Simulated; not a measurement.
C5H12Ga, doublet: at the end structure of a reaction step.

The input file, in.yaml:

```yaml
crystal:
  periodic: [false, false, false]
  atoms:
    - {symbol: H, position_ang: [1.656886, -1.923477, -0.384040]}
    - {symbol: C, position_ang: [1.878203, 0.844426, 0.892864]}
    - {symbol: Ga, position_ang: [-0.020111, 0.626136, 0.465087]}
    - {symbol: C, position_ang: [-1.165707, -0.278383, 1.802901]}
    - {symbol: C, position_ang: [-0.772406, 1.736943, -0.990897]}
    - {symbol: C, position_ang: [1.000438, -1.437692, -1.096580]}
    - {symbol: C, position_ang: [-0.310777, -1.668438, -1.110968]}
    - {symbol: H, position_ang: [2.358884, 0.382420, 1.753593]}
    - {symbol: H, position_ang: [2.564409, 1.447409, 0.300483]}
    - {symbol: H, position_ang: [-0.668088, -1.149591, 2.235585]}
    - {symbol: H, position_ang: [-2.123312, -0.595571, 1.384813]}
    - {symbol: H, position_ang: [-1.378539, 0.413952, 2.623409]}
    - {symbol: H, position_ang: [-1.765868, 1.402866, -1.297326]}
    - {symbol: H, position_ang: [-0.122236, 1.744147, -1.869300]}
    - {symbol: H, position_ang: [-0.864712, 2.773068, -0.651439]}
    - {symbol: H, position_ang: [1.469608, -0.775337, -1.815510]}
    - {symbol: H, position_ang: [-0.961481, -1.196101, -1.838474]}
    - {symbol: H, position_ang: [-0.775192, -2.346480, -0.404202]}
basis:
  gaussian: {orbitals: 6-31G}
magnetization: {spin_polarized: true, initial_magnetization: 1}
hamiltonian: {xc: {name: B3LYP}, dispersion: d4}
```

Launched with

```bash
dft run in.yaml --threads 4 --pin off --events-out ev --progress --plain --max-ram 63488MiB --backend cpu
```

What the program printed:

```
Functional definition: B3LYP
  name "B3LYP"
  cite "Stephens, Devlin, Chabalowski & Frisch, J. Phys. Chem. 98, 11623 (1994) doi:10.1021/j100096a001"
  cite "Becke, Phys. Rev. A 38, 3098 (1988) doi:10.1103/PhysRevA.38.3098"
  cite "Lee, Yang & Parr, Phys. Rev. B 37, 785 (1988) doi:10.1103/PhysRevB.37.785"
  cite "Vosko, Wilk & Nusair, Can. J. Phys. 58, 1200 (1980) doi:10.1139/p80-159"
  parameter a0 = 0.2
  parameter ax = 0.72
  parameter ac = 0.81
  exchange = (1 - a0 - ax)*slater_x + ax*b88_x + a0*exact_x
  correlation = (1 - ac)*vwn_rpa_c + ac*lyp_c
1269 factors; integrals over basis functions are off by at most 2.5e-4 eV
mean field evaluation 1: about -57733.9318 eV, gradient 5.4e1 eV
mean field evaluation 2: about -57729.7694 eV, gradient 6.0e1 eV
mean field evaluation 4: about -57747.9418 eV, gradient 1.7e0 eV
mean field evaluation 8: about -57748.1455 eV, gradient 1.1e-1 eV
mean field evaluation 16: about -57748.1456 eV, gradient 8.4e-4 eV
mean field -57748.14564054 eV, -2122.2052091910 hartree, gradient 8.0e-6 eV, S^2 0.753650; 0 other end points of the search recorded, 0 dependent functions left out
reference -57748.14594245 eV, -2122.2052202859 hartree; 37, 36 occupied and 61, 62 virtual orbitals, 1269 factors
Total energy: -57748.81399568 eV, -2122.2297707893 hartree
```

The lines “mean field evaluation” count trial sets of orbitals through the whole run, from several starts and some on an approximate energy, so they need not fall steadily or lie above the final value.

Time: 2.4 s of wall clock on 4 CPU threads of an AMD EPYC 7R13; the host was shared. Peak host memory: 0.89 GiB.
